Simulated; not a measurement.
Species: H4O2 (charge +1, doublet). It need not be the lowest isomer of its formula. 
Coordinates optimised at B3LYP-D3(BJ)/def2-TZVP:
```xyz
6

O     -1.1516    -0.0702     0.1397
H     -0.0897    -0.0508    -0.0059
H     -1.4965     0.6298     0.7235
H     -1.5405    -0.9373     0.3526
O      1.3123     0.1595    -0.1707
H      1.8413    -0.3556    -0.8223
```
Charge +1, spin multiplicity 2.

Quantity: vertical electron affinity (to the singlet state of charge +0; a negative value means that the extra electron is unbound and the number depends on the basis; each state is the SCF solution reached for its spin), in eV. Valence correlation only, unless marked. Open shells are spin-unrestricted. Spin-orbit coupling is left out. Non-relativistic. CBS marks a two-point X^-3 extrapolation of the correlation energy; Hartree-Fock from the larger set. The bracket is a focal-point correction in the basis named.

| level | program | vertical electron affinity (eV) |
|---|---|---|
| PBE0/def2-TZVPD | unnamed code | … |
| B2PLYP/def2-TZVPD | unnamed code | … |
| SCS-MP2/def2-TZVPPD | unnamed code | 8.61 |
| CCSD/def2-SVPD | unnamed code | 8.32 |
| RI-MP2/CBS(aug-cc-pVTZ,aug-cc-pVQZ)+[CCSD(T)-MP2]/aug-cc-pVTZ | unnamed code | 8.66 |

Problem. Some entries are withheld; supply them.

Solution. 
- PBE0/def2-TZVPD, vertical electron affinity (eV): 8.43
- B2PLYP/def2-TZVPD, vertical electron affinity (eV): 8.57
